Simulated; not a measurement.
Species: Te+. Configuration: [Kr] 4d8 5s2 5p3 5d2 (not the ground configuration). Calculated with a radial shooting solver on a logarithmic mesh with Libxc functionals: scalar-relativistic Kohn-Sham, exchange-only B88, spin-polarised, spherical densities, point nucleus; open shells are filled with parallel spins first (spin-orbit coupling, left out, can overturn this in heavy ions).

Local quantities along the radius. ELF = 1/(1 + alpha^2) is the electron localisation function; alpha = (tau - tau_W)/tau_unif compares the Pauli kinetic energy density with that of the uniform gas (summed over spins). tau is taken from the large components.

```
   r/bohr * ELF (the largest magnitude, 0.999, reaches the edge; | marks zero)
 0.002725 |                                                      *
 0.003664 |                                                      *
 0.004966 |                                                      *
 0.006676 |                                                      *
 0.008976 |                                                      *
  0.01207 |                                                     *
  0.01622 |                                                    *
  0.02199 |                                              *
  0.02956 |                             *
  0.03975 |                 *
  0.05344 |                       *
  0.07185 |                                     *
  0.09737 |                                       *
   0.1309 |                        *
    0.176 |                  *
   0.2366 |                                    *
   0.3207 |                                        *
   0.4312 |               *
   0.5797 |                    *
   0.7794 |                                         *
    1.048 |                             *
     1.42 |             *
    1.909 |                                *
    2.567 |                                  *
    3.451 |                *
     4.64 |     *
    6.289 |*
    8.455 *
    11.37 *
```

On this mesh the ELF has minima near r = 0.040, 0.15, 0.50, 1.4 bohr, which separate the shells, and maxima near 0.0011 (1.00), 0.084 (0.75), 0.28 (0.76), 0.78 (0.76), 2.2 (0.69).

The calculation behind this needed 0.35 s of wall time on one thread (processor not recorded).
